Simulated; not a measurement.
Coupled-cluster diagnostics for the cluster WSe2 (the lowest singlet isomer of a short search).

Geometry of the singlet (PBE-D4/def2-TZVP):

```csv
atom,x (Å),y (Å),z (Å)
W1,-0.4513,0.4462,-0.6043
Se2,1.7346,0.6566,-0.1754
Se3,-1.2833,-1.1028,0.7797
```

In the def2 sets W takes a core potential; there is no spin–orbit coupling. Correlated methods freeze 18 core orbitals; core or outer-core shells of W, Se are correlated, in sets that lack core-valence functions. The geometry of the singlet was relaxed on an unsound state (restricted singlet, unstable towards broken spin symmetry). At PBE0-D4/def2-TZVP a triplet of charge 0 lies 0.64 eV below the restricted singlet, each at its own geometry. The structure comes from a short search, and lower isomers may exist.

Problem. Estimate the CCSD(T) correlation energy, the shares of MP2 and (T), T1 and the reference's ⟨S²⟩ for: charge 0, singlet, own geometry in def2-TZVPP; and the rough time on 4 threads of AMD EPYC 9R45 on a shared host.

Solution. 
```
                          state       basis  correlation (eV)  MP2 share (%)  (T) share (%)     T1  ⟨S²⟩ (pure)  wall time                                    remarks
charge 0, singlet, own geometry  def2-TZVPP           -28.101           97.8            6.5  0.073  0.00 (0.00)       16 s  large T1 (0.073), restricted SCF unstable
```
Customary marks for T1 are 0.02 (closed shells), 0.045 (open shells) and about 0.05 (3d metals). T1 exceeds 0.02 in 1 of 1 rows and 0.045 in 1; the higher it lies, the less the single-reference result can be trusted.
